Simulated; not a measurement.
A set of 12 reactions (atomization), with CCSD(T)/CBS values in kJ/mol:

```
                                                      reaction       ΔE
                  `FC(F)C(F)C(F)(F)C(F)F` → 4 C• + 7 F• + 3 H•   5738.5
               `[F][Sn]([F])[SiH3]`• → 2 F• + 3 H• + Si• + Sn•   2054.5
                `[SiH3]C[CH2][GaH2]` → 2 C• + Ga• + 9 H• + Si•   4204.3
            `C[O][In]([CH3])[F]` → 2 C• + F• + 6 H• + In• + O•   3904.3
                `C=CCN([SiH3])C(C)C` → 6 C• + 15 H• + N• + Si•   8888.3
                               `CCCCOCCCC` → 8 C• + 18 H• + O•  10744.2
                    `N[SiH]([SiH3])[SiH3]` → 9 H• + N• + 3 Si•   3936.7
       `CC(F)[O][GaH][NH2]` → 2 C• + F• + Ga• + 7 H• + N• + O•   4731.3
    `[OH][Ge]([F])([Cl])[GeH3]` → Cl• + F• + 2 Ge• + 4 H• + O•   2815.7
`C[O][Bi]([O]C(C)(C)C)[O]C(C)(C)C` → Bi• + 9 C• + 21 H• + 3 O•  13322.1
                   `O[SiH](F)[SiH2]`• → F• + 4 H• + O• + 2 Si•   2692.5
                           `CC[Si]SC` → 3 C• + 8 H• + S• + Si•   4768.1
```

Computed with an electronic-structure code on PBE0-D4/def2-TZVP structures; ΔE is electronic, products minus reactants. CBS: MP2 limit from def2 TZ/QZ plus the TZ coupled-cluster correction, frozen cores. This one scheme is used for every species, atoms too. For atomizations the MP2-based limit and the directly extrapolated one differ by several kJ/mol either way, and by 10 to 25 for some Ge, Se and Sn compounds, so smaller differences from it don't rank the levels. Functionals use def2-TZVPP. B3LYP here is the variant with VWN-RPA as its local correlation; programs differ in this. Open shells (•) are unrestricted, without spin–orbit coupling. Spin–orbit coupling would lower the free atoms: a little for C, Cl, F, O, S, Si; clearly for Ga, Ge; strongly for Bi, In, Sn. def2 core potentials past Kr. Bonds to Bi, Ga, Ge, In, Sn are less sure, by a few kJ/mol each and by 10 to 20 or more in all where they break to atoms, as the def2 sets lack core-valence functions. Scalar relativity is left out up to krypton. Each species was taken in one conformer, which may not be the lowest.

Task: Give the mean, mean absolute and largest difference (level minus CCSD(T)/CBS, kJ/mol) for: BLYP-D4, PBE0-D4, B3LYP-D4, ωB97X-V, ωB97M-V, PBE, r2SCAN, r2SCANh, BHLYP, CCSD(T)/def2-SVP, MP2/def2-TZVPP, SCS-MP2/def2-TZVPP, SCS-MP2/def2-QZVPP, CCSD/CBS(def2). (Best estimate.)

Result: Computed: 
```
             level    mean  mean absolute  largest
           BLYP-D4   -25.9           31.7    -70.8
           PBE0-D4    -5.8           44.4     72.0
          B3LYP-D4   -16.6           23.4    -60.7
           ωB97X-V    13.0           14.9     37.8
           ωB97M-V     0.9           19.9    -37.4
               PBE    56.6           80.9    246.7
            r2SCAN    -4.7           14.0     43.8
           r2SCANh   -40.8           40.8   -101.6
             BHLYP  -217.6          217.6   -524.2
  CCSD(T)/def2-SVP  -303.8          303.8   -653.0
    MP2/def2-TZVPP   -64.7           79.8   -148.7
SCS-MP2/def2-TZVPP   -91.5           91.5   -210.5
SCS-MP2/def2-QZVPP     2.1           11.7     35.6
    CCSD/CBS(def2)   -81.6           81.6   -209.2
```

The largest T1 diagnostic in the set is 0.018, for `[F][Sn]([F])[SiH3]`• (customary mark 0.045).

CCSD(T)/CBS is a level of theory with its own doubt, and the functionals carry their triple-zeta basis error, so these figures describe this set and don't rank the functionals.

Wall times of runs on species here (7 to 34 atoms): BLYP-D4/def2-TZVPP single point (12 runs), 0.85 to 13 s each on 2 to 11 threads, plus one NVIDIA H100 GPU for 5 of the runs; B3LYP-D4/def2-TZVPP single point (12 runs), 2 to 12 s each on 2 to 11 threads, plus one NVIDIA H100 GPU for 5 of the runs; B97M-V/def2-TZVPP single point (12 runs), 3 to 14 s each on 2 to 11 threads, plus one NVIDIA H100 GPU for 5 of the runs; wB97M-V/def2-TZVPP single point (12 runs), 4.3 to 21 s each on 2 to 11 threads, plus one NVIDIA H100 GPU for 5 of the runs; PBE0-D4/def2-TZVP relaxation (12 runs), 10 to 71 s each on 2 to 11 threads, plus one NVIDIA H100 GPU for 6 of the runs; CCSD(T)/def2-TZVPP single point (12 runs), 8.5 s to 10 min each on 2 to 11 threads, plus one NVIDIA H100 GPU for 6 of the runs. They ran on various AMD EPYC and Arm Neoverse processors (where recorded). Some hosts and some GPUs were shared, so the times are rough. The program was a development build.
